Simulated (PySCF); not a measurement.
**Telling isomers of C$_{5}$H$_{11}$NO apart by NMR**

[PySCF 2.14: coordinates at the GFN2-xTB level; σ from GIAO-PBE0/pcSseg-1; single conformer; equivalent nuclei averaged; in vacuum; non-relativistic Hamiltonian]

References, each an isolated molecule treated in the same way: ¹H and ¹³C vs TMS. Where no couplings were computed, multiplicities follow the n + 1 count of equivalent neighbours, and m marks all less simple cases (inequivalent or close neighbours, rings, F or P nearby). Acid and N–H amide carbonyl carbons lie up to 10 ppm further downfield in solution (hydrogen bonding). Shifts are as computed. Against solution values, carbons near 30 ppm lie about +3 ppm off and those near 130 ppm about +5 ppm. Of 1211 compounds with measured shifts, 218 miss one by over three times the rms of a fit or turn the order of signals round; such compounds aren't used in these exercises. Groups on amide-type nitrogens are kept apart (slow C–N rotation). OH and NH positions are gas-phase values without hydrogen bonding to other molecules.

(1) Tabulate the signals of `CC(C)(C)NC=O`, `CN1CCOCC1`, `CC(C)(C)C(N)=O` and their relative energies.

(2) What is the quickest way to tell CC(C)(C)NC=O from CN1CCOCC1?

(3) What is the quickest way to tell CN1CCOCC1 from CC(C)(C)C(N)=O?

(4) What is the quickest way to tell CC(C)(C)NC=O from CC(C)(C)C(N)=O?

Results:

(1) 
```tsv
SMILES	carbon types	δC	δH	E rel. (kcal/mol)
CC(C)(C)NC=O	1×C 1×CH 3×CH3	161.4, 52.0, 29.4	8.23 (d, 1H), 4.49 (br, 1H), 1.45 (s, 9H)	5.8
CN1CCOCC1	4×CH2 1×CH3	71.1, 58.7, 48.8	3.80 (m, 4H), 2.25 (s, 3H), 2.12 (m, 4H)	33.4
CC(C)(C)C(N)=O	2×C 3×CH3	179.2, 39.5, 30.0	4.90 (br, 1H), 4.55 (br, 1H), 1.14 (s, 9H)	0.0
```

Energies are electronic energies at PBE0/pcSseg-1 on these geometries, without zero-point or thermal terms, each for the one conformer computed, which needn't be the lowest.

(2) Both give the same number of carbon signals, but DEPT or the intensities differ. The first has an amide carbonyl carbon (CH) at 161.4 ppm, the second an sp3 CH2 bonded to O at 71.1 ppm. In the proton spectra the most deshielded non-exchanging signals are 8.23 (d, 1H) and 3.80 (m, 4H).

(3) Both give the same number of carbon signals, but DEPT or the intensities differ. The first has an sp3 CH2 bonded to O at 71.1 ppm, the second an amide carbonyl carbon (C) at 179.2 ppm. In the proton spectra the most deshielded non-exchanging signals are 3.80 (m, 4H) and 1.14 (s, 9H).

(4) Both give the same number of carbon signals, but DEPT or the intensities differ. The first has an amide carbonyl carbon (CH) at 161.4 ppm, the second an amide carbonyl carbon (C) at 179.2 ppm. In the proton spectra the most deshielded non-exchanging signals are 8.23 (d, 1H) and 1.14 (s, 9H).

Time and hardware: 3 timed runs behind this (PBE0/pcSseg-1 NMR shielding; inputs of 18 atoms) needed 25 to 37 s of wall time each, on one thread (processor not recorded).
